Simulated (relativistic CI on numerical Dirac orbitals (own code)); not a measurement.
Judd-Ofelt analysis for Pa³⁺

Computed by Dirac-Coulomb-Breit CI, orbitals from a KLI potential per configuration, model QED (radiative potential, 1s self-energy scaled to tabulated hydrogen-like ionisation energies), valence Slater integrals scaled by 0.8 (own radial code, finite nucleus).

Configuration 5f2 alone, in intermediate coupling. Take Ω₂ = 0.56, Ω₄ = 5.71, Ω₆ = 1.81 (10⁻²⁰ cm²) and refractive index n = 1.44 as given. A_ED = 64π⁴e²ν³ n(n² + 2)²/[27h(2J + 1)] Σ Ω_λ |U^λ|², in Gaussian units with ν in cm⁻¹, and A_MD is n³ times the free-ion magnetic-dipole rate; a dash marks a rate that is forbidden or under 2 % of the level's free-ion decay.

Emitting level 3F_4 at 12308 cm⁻¹ (radiative decay alone: multiphonon quenching in a host is left out, and the level can lie too high or too low):

| To | ν (cm⁻¹) | U² squared | U⁴ squared | U⁶ squared | Free-ion A(M1) (s⁻¹) |
| --- | --- | --- | --- | --- | --- |
| 3H_4 | 12308 | 0.0003 | 0.0058 | 0.0260 | 0.138 |
| 3H_5 | 8093 | 0.0603 | 0.1643 | 0.6728 | 0.33 |
| 3F_2 | 7966 | 0.0002 | 0.0178 | 0.0085 | - |
| 1G_4 | 5103 | 0.0884 | 0.1723 | 0.4304 | 1.22 |
| 3F_3 | 4955 | 0.0068 | 0.0102 | 0.0805 | 1.41 |
| 3H_6 | 4216 | 0.3774 | 0.3293 | 0.4548 | - |

**Question.** Give the rates, branching ratios and the radiative lifetime.

**Answer.** The rates are:

```json
{"To": "3H_4", "λ (nm)": "812", "A_ED (s⁻¹)": "31.9", "A_MD (s⁻¹)": "0.413", "β (%)": "8.0"}
{"To": "3H_5", "λ (nm)": "1236", "A_ED (s⁻¹)": "248", "A_MD (s⁻¹)": "0.987", "β (%)": "61.4"}
{"To": "3F_2", "λ (nm)": "1255", "A_ED (s⁻¹)": "12.6", "A_MD (s⁻¹)": "0", "β (%)": "3.1"}
{"To": "1G_4", "λ (nm)": "1960", "A_ED (s⁻¹)": "51.4", "A_MD (s⁻¹)": "3.63", "β (%)": "13.6"}
{"To": "3F_3", "λ (nm)": "2018", "A_ED (s⁻¹)": "5.39", "A_MD (s⁻¹)": "4.22", "β (%)": "2.4"}
{"To": "3H_6", "λ (nm)": "2372", "A_ED (s⁻¹)": "46.6", "A_MD (s⁻¹)": "0", "β (%)": "11.5"}
```

τ_rad = 2.47e-03 s. Computed level positions enter as ν³, so measured ones would change the rates. For the strongest line (1236 nm) and an assumed effective width Δλ = 46 nm (300 cm⁻¹), the Füchtbauer-Ladenburg formula σ = λ⁴A/(8πcn²Δλ) gives a peak emission cross-section of 0.81 × 10⁻²⁰ cm². The line to 3H_6 has a large U² element and is therefore hypersensitive to the surroundings through Ω₂.

Timing: the run behind this took 0.27 s on one thread (processor not recorded).
